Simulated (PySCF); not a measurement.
Isomers of C4H9NO2Si2, mass 159.017 u with the commonest isotopes. Level of theory: PBE0/pcSseg-1 in PySCF (dipole) on a GFN2-xTB geometry, gas phase. One conformer each, none proved a minimum here; rigid rotors.

Question: Order these by out-of-plane moment Σ m c² = (Ia + Ib − Ic)/2, smallest first.
A. `[SiH3:1][O:2][CH2:3][c:4]1[cH:5][n:6][o:7][c:8]1[SiH3:9]` with Si1–O2–C3–C4 -174°, O2–C3–C4–C5 176°
B. `[CH3:1]/[N:2]=[CH:3]\[C@H:4]1[SiH2:5][O:6][SiH2:7][C:8]1=[O:9]` with N2–C3–C4–Si5 90°, C3–C4–Si5–O6 91°, C4–Si5–O6–Si7 10°, Si5–O6–Si7–C8 5°, O6–Si7–C8–O9 151°
C. `[CH2:1]=[CH:2][C@@H:3]([O:4][SiH3:5])[O:6][SiH2:7][C:8]#[N:9]` with C1–C2–C3–O4 117°, C2–C3–O4–Si5 -65°, C2–C3–O6–Si7 -103°, C3–O6–Si7–C8 54°

Answer: A (7.83 u·Å²), B (68.38 u·Å²), C (141.94 u·Å²).

Question: Order these by rotational constant C, largest first.
A. `[CH2:1]=[CH:2][C@@H:3]([O:4][SiH3:5])[O:6][SiH2:7][C:8]#[N:9]` with C1–C2–C3–O4 117°, C2–C3–O4–Si5 -65°, C2–C3–O6–Si7 -103°, C3–O6–Si7–C8 54°
B. `[CH3:1]/[N:2]=[CH:3]\[C@H:4]1[SiH2:5][O:6][SiH2:7][C:8]1=[O:9]` with N2–C3–C4–Si5 90°, C3–C4–Si5–O6 91°, C4–Si5–O6–Si7 10°, Si5–O6–Si7–C8 5°, O6–Si7–C8–O9 151°
C. `[SiH3:1][O:2][CH2:3][c:4]1[cH:5][n:6][o:7][c:8]1[SiH3:9]` with Si1–O2–C3–C4 -174°, O2–C3–C4–C5 176°

Answer: A (747.1 MHz), B (723.9 MHz), C (564.3 MHz).

Question: Order these by rotational constant A, largest first.
A. `[CH3:1]/[N:2]=[CH:3]\[C@H:4]1[SiH2:5][O:6][SiH2:7][C:8]1=[O:9]` with N2–C3–C4–Si5 90°, C3–C4–Si5–O6 91°, C4–Si5–O6–Si7 10°, Si5–O6–Si7–C8 5°, O6–Si7–C8–O9 151°
B. `[CH2:1]=[CH:2][C@@H:3]([O:4][SiH3:5])[O:6][SiH2:7][C:8]#[N:9]` with C1–C2–C3–O4 117°, C2–C3–O4–Si5 -65°, C2–C3–O6–Si7 -103°, C3–O6–Si7–C8 54°
C. `[SiH3:1][O:2][CH2:3][c:4]1[cH:5][n:6][o:7][c:8]1[SiH3:9]` with Si1–O2–C3–C4 -174°, O2–C3–C4–C5 176°

Answer: C (2082 MHz), A (1845 MHz), B (1373 MHz).

| SMILES | point group | Ia (u·Å²) | Ib (u·Å²) | Ic (u·Å²) | κ | μa (D) | μb (D) | μc (D) |
| --- | --- | --- | --- | --- | --- | --- | --- | --- |
| [SiH3]OCc1cnoc1[SiH3] | near Cs | 242.78 | 668.42 | 895.54 | -0.75 | 3.89 | 1.70 | 0.12 |
| C/N=C\[C@H]1[SiH2]O[SiH2]C1=O | C1 | 273.96 | 560.95 | 698.14 | -0.68 | 0.06 | 1.72 | 0.81 |
| C=C[C@@H](O[SiH3])O[SiH2]C#N | C1 | 368.16 | 592.15 | 676.43 | -0.66 | 2.38 | 0.54 | 2.32 |

Cost: 3 timed runs behind this (PBE0/pcSseg-1 NMR shielding; inputs of 18 atoms) needed 30 to 75 s of wall time each, on one thread of various Arm Neoverse and Intel Xeon processors. The hosts were shared, so the times are rough.
